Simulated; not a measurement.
`F[CH2][AlH][SiH3]` + `[AlH2][SH]` → `[AlH2][S][AlH][SiH3]` + fluoromethane at 500 K and 1 bar (ligand exchange at the Al–C bond).

Computed with an electronic-structure code on PBE0-D4/def2-TZVP structures; ΔE is electronic, products minus reactants. CBS: MP2 limit from def2 TZ/QZ plus the TZ coupled-cluster correction, frozen cores. This one scheme is used for every species. Each species was taken in one conformer, which may not be the lowest. Close contacts that the SMILES don't draw, and that count in the energies: H···Al 2.01 Å in `[AlH2][S][AlH][SiH3]`.

```tsv
species	CCSD(T)/CBS energy (Eh)	H − E (kJ/mol)	S (J/(mol·K))
`F[CH2][AlH][SiH3]`	-672.50700	205.5	433.2
`[AlH2][SH]`	-641.61836	86.7	303.7
`[AlH2][S][AlH][SiH3]`	-1174.55075	180.4	443.9
`CF`	-139.63461	122.2	244.8
```

H − E and S are ideal-gas, rigid-rotor, harmonic terms from PBE0-D4/def2-TZVP, for one conformer and one mirror image of each species. 1 Eh = 2625.50 kJ/mol, R = 8.31446 J/(mol·K).

Task: By hand: ΔE, ΔH, ΔS and ΔG.

Result: ΔE = (-1174.55075) + (-139.63461) − (-672.50700) − (-641.61836) = -0.06000 Eh = -157.5 kJ/mol. Δ(H − E) = 180.4 + 122.2 − 205.5 − 86.7 = 10.4, so ΔH = -147.1 kJ/mol. ΔS = 443.9 + 244.8 − 433.2 − 303.7 = -48.2 J/(mol·K). ΔG = -147.1 − 500 × (-48.2)/1000 = -123.0 kJ/mol.

Task: By hand: the equilibrium constant, and the temperature at which ΔG would vanish if ΔH and ΔS stayed fixed.

Result: log₁₀ K = −ΔG/(RT ln 10) = 12.8. ΔG = 0 at ΔH/ΔS = 3052 K, far beyond where these terms or the molecules hold.

ΔH outweighs TΔS. A doubt of 5 kJ/mol in ΔE shifts log₁₀ K by 0.5 here. Other conformers and mirror images would add mixing entropy, several J/(mol·K) or more a flexible species. Modes under 60 cm⁻¹, often nearly free rotors, make the harmonic entropy too high. These are equilibria of isolated gas molecules and say nothing of rates. Largest T1 diagnostic: 0.013 (customary marks: 0.02 for closed shells, 0.045 for open ones).

Wall times of runs on species here (5 to 10 atoms): PBE0-D4/def2-TZVP relaxation (4 runs), 4.2 s to 2.3 min each; PBE0-D4/def2-TZVP vibrational analysis (4 runs), 7.5 s to 4.4 min each. They ran on 2 threads of Arm Neoverse V1 (where recorded). Some hosts were shared, and the program was a development build.
